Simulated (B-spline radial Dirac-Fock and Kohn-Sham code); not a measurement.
## Pt¹¹⁺: K-LL lines in intermediate coupling

System: Pt¹¹⁺ in the configuration [Kr] 4d10 4f14 5s2 5p5.

These are calculated numbers from a radial atomic solver; the model is Dirac-Fock (average of configuration) total-energy differences with a finite nucleus, the Breit interaction including its frequency dependence, and self-energy and vacuum-polarisation corrections. The two-hole levels come from diagonalising the Coulomb interaction among the jj configurations; intensities are independent-particle Coulomb rates. Kinetic energies are from the vacuum level. No correlation. Open outer shells are spectators and are not coupled to the holes. The rates lack the Breit term, which in heavy atoms raises K-L1L1 and K-L1L2. Labels follow the leading weight; the literature often keeps the label of the LS limit.

| kinetic energy (eV) | J | leading jj holes (weight) | leading LS term (weight) |
| --- | --- | --- | --- |
| 50142.8 | 0 | L1L1 (1.00) | ¹S0 (1.00) |
| 50759.7 | 1 | L1L2 (1.00) | ³P1 (0.63) |
| 50805.1 | 0 | L1L2 (1.00) | ³P0 (1.00) |
| 51307.1 | 0 | L2L2 (1.00) | ³P0 (0.65) |
| 52446.8 | 1 | L1L3 (1.00) | ¹P1 (0.63) |
| 52533.9 | 2 | L1L3 (1.00) | ³P2 (1.00) |
| 53054.1 | 2 | L2L3 (1.00) | ¹D2 (0.68) |
| 53081.6 | 1 | L2L3 (1.00) | ³P1 (1.00) |
| 54741.7 | 0 | L3L3 (1.00) | ¹S0 (0.65) |
| 54795.5 | 2 | L3L3 (1.00) | ³P2 (0.68) |

The intensity is shared as follows: 53054.1 eV 36.5 %, 50759.7 eV 17.3 %, 50142.8 eV 12.4 %, 54795.5 eV 12.1 %, 52446.8 eV 11.9 %, 52533.9 eV 3.0 %, 50805.1 eV 2.5 %, 51307.1 eV 2.5 %, 54741.7 eV 1.7 %, 53081.6 eV 0.1 %.

The strongest line, by its leading LS label ¹D2, lies at 53054.1 eV. The mean weight of the leading component is 1.00 in jj and 0.79 in LS coupling, so jj labels describe these levels better.
